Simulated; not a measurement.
Species: Ac I. Configuration: [Rn] 6d1 7s2.

Method: scalar-relativistic Kohn-Sham, r2SCAN, spin-polarised, spherical densities, finite nucleus; open shells are filled with parallel spins first (spin-orbit coupling, left out, can overturn this in heavy ions); meta-GGA in the generalised Kohn-Sham scheme; Fermi nuclear charge, rms radius 5.6697 fm; hard spherical wall at 8 bohr; computed with a radial shooting solver on a logarithmic mesh with Libxc functionals.

Energy parts (Ry):
total: -51389.0295
kinetic: 59594.1318
electron-nucleus: -129366.4924
Hartree: 19273.7875
exchange-correlation: -890.4563

Orbitals (lengths in bohr, moments of r in powers of bohr):
orbital  occ.  eigenvalue (Ry)       <r^4>   <1/r>      <r>
1s down     1        -7872.650   2.336e-07   115.7  0.01433
1s up       1        -7872.650   2.336e-07   115.7  0.01433
2s up       1        -1455.929  0.00003249   27.27  0.06020
2s down     1        -1455.928  0.00003249   27.27  0.06020
2p up       3        -1223.031  0.00002868   23.16  0.05562
2p down     3        -1223.030  0.00002868   23.16  0.05562
3s up       1        -364.0592    0.001147   10.09   0.1552
3s down     1        -364.0590    0.001147   10.09   0.1552
3p up       3        -298.5824    0.001339   8.917   0.1587
3p down     3        -298.5821    0.001339   8.917   0.1587
3d up       5        -238.5833    0.001034   8.295   0.1443
3d down     5        -238.5825    0.001034   8.295   0.1443
4s up       1        -91.02608     0.02367   4.379   0.3376
4s down     1        -91.02540     0.02367   4.379   0.3376
4p up       3        -69.52714     0.03240   3.888   0.3621
4p down     3        -69.52663     0.03239   3.888   0.3621
4d up       5        -46.73761     0.04153   3.508   0.3772
4d down     5        -46.73690     0.04153   3.508   0.3772
4f up       7        -22.26177     0.05200   3.152   0.3789
4f down     7        -22.26089     0.05200   3.152   0.3789
5s up       1        -19.54816      0.4621   1.933   0.7161
5s down     1        -19.54478      0.4623   1.934   0.7161
5p up       3        -13.07208      0.7617   1.675   0.8054
5p down     3        -13.06899      0.7624   1.675   0.8055
5d up       5         -5.94365       1.699   1.372   0.9609
5d down     5         -5.94151       1.699   1.371   0.9610
6s up       1         -2.99274       12.33  0.8116    1.614
6s down     1         -2.98559       12.06  0.8152    1.608
6p up       3         -1.47788       30.65  0.6460    1.994
6p down     3         -1.45051       29.65  0.6525    1.976
7s up       1         -0.25373       412.4  0.3077    4.014
7s down     1         -0.21710       440.3  0.2992    4.092
6d up       1         -0.12195       239.4  0.3812    3.306
6d down     0         -0.07147       255.4  0.3779    3.351
7p up       0          0.03661       656.3  0.2666    4.606
7p down     0          0.05958       669.6  0.2623    4.641
7d up       0          0.52083       884.8  0.2979    4.717
7d down     0          0.55906       852.0  0.3088    4.626

The highest occupied level is 6d up at -1.659 eV. The electron density at the nucleus is 5.308e+06 e/bohr^3 (large components only). The density falls to 0.001 e/bohr^3 at r = 5.52 bohr. Spin moment in Bohr magnetons: 1. The spin density at the nucleus is 1.64 e/bohr^3 (1s 0.10, 2s -0.38, 3s 0.01, 4s 0.47, 5s -0.31, 6s -9.95, 7s 11.71). The pressure on the wall is 0.918 GPa.

The calculation behind this took 0.29 s of wall time on one thread (processor not recorded).
